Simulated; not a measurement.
`O[CH2][SnH2][Cl]` + `O[SiH2]O` → `OCO[SiH2]O` + `[Cl][SnH3]`  (substitution at a C–Sn bond)

Program: an electronic-structure code. Geometries: PBE0-D4/def2-TZVP. ΔE: electronic, gas phase. CCSD(T)/CBS adds triple-zeta CCSD(T) − MP2 to the extrapolated MP2 energy (def2 sets, frozen cores). DFT in def2-TZVPP. def2 core potentials past Kr. For Sn outer-core shells are correlated without core-valence functions, which leaves a few kJ/mol of doubt a bond. Each species was taken in one conformer, which may not be the lowest.

(1) Is it downhill or uphill in electronic energy at CCSD(T)/CBS, and by how much? (An estimate is asked.)

(2) What do these levels give: PBE-D4, ωB97X-V, ωB97M-V, MP2/def2-QZVPP, SCS-MP2/def2-QZVPP, HF/CBS(def2)? (Estimate.)

Largest T1 diagnostic among the species: 0.012.

Results:

(1) The calculation gave: Uphill: ΔE = +21.9 kJ/mol.

(2) The program gave: PBE-D4 13.9, ωB97X-V 6.9, ωB97M-V 10.4, MP2/def2-QZVPP 26.6, SCS-MP2/def2-QZVPP 21.5, HF/CBS(def2) -0.6 kJ/mol.

In def2-TZVPP, CCSD(T) changes the Hartree–Fock value by +14.6 kJ/mol (the triples alone add +0.7 kJ/mol) and MP2 changes it by +22.7 kJ/mol.

Wall times of runs on species here (5 to 11 atoms): PBE-D4/def2-TZVPP single point (4 runs), 0.95 to 2.6 s each; CCSD(T)/def2-TZVPP single point (4 runs), 5.5 s to 3.3 min each. They ran on 2 to 4 threads of Arm Neoverse V1 (where recorded). Some hosts were shared, so the times are rough. The program was a development build.
